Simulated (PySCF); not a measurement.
# Trend along the sixth-period p block: MMg molecules

r²SCAN with double-zeta basis sets in PySCF, for the lowest determinant that a PBE0 search found; no spin–orbit coupling. De refers to high-spin ground-configuration atoms. A positive dipole means M(−)Mg(+).

| M | basis | state (unpaired electrons) | Re (Å) | ωe (cm⁻¹) | De (eV) | μ (D) |
| --- | --- | --- | --- | --- | --- | --- |
| Tl | def2-SVP | doublet (π ↑) | 2.990 | 155 | 0.50 | 0.73 |
| Pb | def2-SVP | triplet (π ↑↑) | 2.807 | 214 | 1.01 | 2.61 |
| Bi | def2-SVP | quartet (σ ↑, π ↑↑) | 2.956 | 190 | 0.67 | 0.93 |
| At | def2-SVP | doublet (σ ↑) | 2.705 | 280 | 2.24 | 3.04 |

By what factor does the well depth vary along the series?

At r²SCAN it runs from 0.50 eV (MgTl) to 2.24 eV (MgAt), a factor of 4.48.

The state changes along the series, so neighbouring rows are not always alike in their bonding.

These are scalar-relativistic numbers at best; spin–orbit coupling would shift them, the dissociation energy most. States were picked by a PBE0 search and need not be the measured ground states.
